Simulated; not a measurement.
Cr(CO)6 (CrC6O6) was relaxed with PBE-D4 (def2-SVP) in these states: charge +1 doublet, neutral singlet, neutral triplet. The geometries follow in no particular order.

A:

```xyz
13

Cr   -0.0063    0.0542    0.1743
C    -0.1517   -1.1898   -1.9215
O     0.1461   -0.8429   -2.9864
C     0.0436    0.8899    1.8849
O     0.0882    1.4337    2.9057
C     0.8096   -1.5373    0.8722
O     1.3279   -2.4704    1.3188
C    -0.8184    1.4654   -0.8294
O    -1.3253    2.3273   -1.4146
C    -1.8150   -0.5157    0.4650
O    -2.9139   -0.8182    0.6662
C     1.7660    0.4755   -0.4054
O     2.8491    0.7283   -0.7299
```

B:

```csv
atom,x (Å),y (Å),z (Å)
Cr1,0.000,0.000,-0.002
C2,1.283,0.132,-1.389
O3,2.069,0.212,-2.234
C4,-1.281,-0.132,1.386
O5,-2.063,-0.210,2.236
C6,-0.562,1.775,-0.348
O7,-0.906,2.860,-0.556
C8,0.560,-1.775,0.348
O9,0.903,-2.859,0.563
C10,1.276,0.646,1.239
O11,2.055,1.040,1.999
C12,-1.277,-0.647,-1.242
O13,-2.057,-1.043,-2.000
```

C:

```
atom   x (Å)   y (Å)   z (Å)
 Cr1   0.000   0.000   0.000
  C2  -0.093   1.937  -0.201
  O3  -0.148   3.074  -0.320
  C4   0.093  -1.936   0.201
  O5   0.147  -3.074   0.318
  C6   1.528  -0.166  -1.199
  O7   2.425  -0.265  -1.903
  C8  -1.528   0.166   1.199
  O9  -2.425   0.263   1.903
 C10  -1.295  -0.324  -1.420
 O11  -2.055  -0.515  -2.254
 C12   1.295   0.324   1.421
 O13   2.056   0.514   2.255
```

Problem. Judge from the bond lengths which geometry belongs to which state (an estimate).

Solution. A is the neutral triplet (Cr1–C2 2.441 Å, Cr1–C10 1.918 Å, Cr1–C4 1.905 Å); B is the neutral singlet (Cr1–C2 1.894 Å, Cr1–C10 1.893 Å, Cr1–C4 1.893 Å); C is the charge +1 doublet (Cr1–C2 1.949 Å, Cr1–C10 1.949 Å, Cr1–C4 1.949 Å).

The restricted singlet is unstable towards broken spin symmetry in Hartree–Fock (as tested in another run); at PBE-D4/def2-SVP this wasn't settled. At PBE0-D4/def2-TZVP a singlet lies 2.68 eV below the neutral triplet.

Cost: 3 timed runs behind this (PBE-D4/def2-SVP relaxation; inputs of 13 atoms) took 14 s to 3.5 min of wall time each, on 4 threads of Intel Xeon Platinum 8259CL. Launch command: `dft run in.yaml --threads 4 --pin off --events-out ev --progress --plain --max-ram 9574MiB`. The hosts were shared with other jobs. The program was a development build.
